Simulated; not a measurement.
Reactions of `FC[SiH](S)Cl`.

Calculated with an electronic-structure code (gas phase, PBE0-D4/def2-TZVP geometries, no zero-point term in ΔE). CCSD(T)/CBS adds triple-zeta CCSD(T) − MP2 to the extrapolated MP2 energy (def2 sets, frozen cores). This one scheme is used for every species. Open shells (•) are unrestricted, without spin–orbit coupling. For Ga outer-core shells are correlated without core-valence functions, which leaves a few kJ/mol of doubt a bond. Scalar relativity is left out up to krypton. Each species was taken in one conformer, which may not be the lowest.

(1) Order these by ΔE at CCSD(T)/CBS, lowest first. (An estimate is asked.)
A. `FC[SiH](S)Cl` + SiH₄ → `FC[SiH]([SiH3])Cl` + H₂S
B. `FC[SiH](S)Cl` + `[NH2][AlH2]` → `FC[NH][AlH2]` + `S[SiH2]Cl`
C. `FC[SiH](S)Cl` + H₂ → `S[SiH2]Cl` + `CF`
D. `FC[SiH](S)Cl` → `[CH2]F`• + `S[SiH]Cl`•
E. `FC[SiH](S)Cl` + `BO` → `BO[SiH](S)Cl` + `CF`
F. `FC[SiH](S)Cl` → `CF` + `S[Si]Cl`
G. `FC[SiH](S)Cl` + `[OH][GaH2]` → `S[SiH](Cl)[O][GaH2]` + `CF`
H. `FC[SiH](S)Cl` + `NBO` → `NBOCF` + `S[SiH2]Cl`

Largest T1 diagnostic: 0.015, for `[OH][GaH2]`.

Answers

(1) G (-1.55 eV), E (-1.18 eV), C (-0.39 eV), B (+0.19 eV), H (+0.32 eV), A (+0.63 eV), F (+1.18 eV), D (+3.77 eV).

Wall times of runs on species here (2 to 11 atoms): PBE0-D4/def2-TZVP relaxation (18 runs), 0.15 s to 3 min each; PBE0-D4/def2-TZVP vibrational analysis (14 runs), 0.15 s to 2.6 min each. They ran on 2 to 4 threads of various AMD EPYC and Arm Neoverse processors (where recorded). Some hosts were shared with other jobs. The program was a development build.
